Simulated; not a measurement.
Reaction (ligand exchange at a Ga–C bond): `[SiH3][CH2][GaH][SH]` + H–F → `[F][GaH][SH]` + `C[SiH3]`

Isolated molecules relaxed with PBE0-D4/def2-TZVP; ΔE leaves out vibrations. CCSD(T)/CBS is the MP2 limit (def2-TZVPP, def2-QZVPP) plus CCSD(T) − MP2 in def2-TZVPP, frozen cores. This one scheme is used for every species. DFT in def2-TZVPP. For Ga outer-core shells are correlated without core-valence functions, which leaves a few kJ/mol of doubt a bond. Scalar relativity is left out up to krypton. Each species was taken in one conformer, which may not be the lowest.

`[SiH3][CH2][GaH][SH]`:

Z-matrix (Å, degrees):
```
Si
C 1 1.868
H 1 1.488 2 109.9
H 1 1.489 2 112.0 3 120.4
H 1 1.489 2 110.5 3 -119.0
Ga 2 1.963 1 113.1 3 63.3
H 2 1.095 1 108.4 3 -56.5
H 2 1.093 1 110.0 3 -174.4
S 6 2.205 2 118.1 1 -66.5
H 6 1.561 2 126.5 1 112.7
H 9 1.343 6 94.8 2 1.3
```

H–F:

Z-matrix (Å, degrees):
```
F
H 1 0.920
```

`[F][GaH][SH]`:

Cartesian coordinates in Å:
```
F -0.917 -1.218 -0.909
Ga 0.027 0.233 -0.611
S 0.577 0.483 1.486
H 0.366 1.155 -1.805
H -0.052 -0.653 1.838
```

`C[SiH3]`:

```xyz
8

C     0.587    0.082    0.790
Si   -0.525   -0.074   -0.707
H     0.084    0.629    1.591
H     1.504    0.618    0.536
H     0.863   -0.903    1.172
H    -1.776   -0.802   -0.359
H     0.160   -0.820   -1.796
H    -0.899    1.270   -1.227
```

Question: Is it downhill or uphill in electronic energy at CCSD(T)/CBS, and by how much? (Best estimate.)

Answer: The calculation gave: Downhill: ΔE = -79.1 kJ/mol.

Question: What do these levels give: r2SCAN-D4, PBE0-D4, ωB97M-V, r2SCAN, CCSD(T)/def2-TZVPP, CCSD/CBS(def2)? (Best estimate.)

Answer: Computed: r2SCAN-D4 -98.1, PBE0-D4 -84.8, ωB97M-V -93.5, r2SCAN -100.5, CCSD(T)/def2-TZVPP -85.9, CCSD/CBS(def2) -82.6 kJ/mol.

Largest T1 diagnostic among the species: 0.014.

In def2-TZVPP, CCSD(T) changes the Hartree–Fock value by +31.6 kJ/mol (the triples alone add +3.5 kJ/mol) and MP2 changes it by +35.3 kJ/mol. From PBE to PBE0 (25 % exact exchange), in def2-TZVPP and without D4, ΔE moves by +3.7 kJ/mol.

Wall-clock times of runs on species here (2 to 11 atoms): PBE0-D4/def2-TZVPP single point (4 runs), 0.15 to 3.6 s each on 2 to 4 threads; r2SCAN-D4/def2-TZVPP single point (4 runs), 0.5 to 5.5 s each on 2 to 4 threads; wB97M-V/def2-TZVPP single point (4 runs), 0.55 to 13 s each on 2 to 4 threads; PBE0-D4/def2-TZVP relaxation (4 runs), 0.76 to 29 s each on 2 to 4 threads; CCSD(T)/def2-TZVPP single point (4 runs), 0.25 s to 2.6 min each on 2 to 4 threads; MP2/def2-QZVPP single point, 23 s on 4 threads. The processor was Arm Neoverse V2 (where recorded). Some hosts were shared, and the program was a development build.
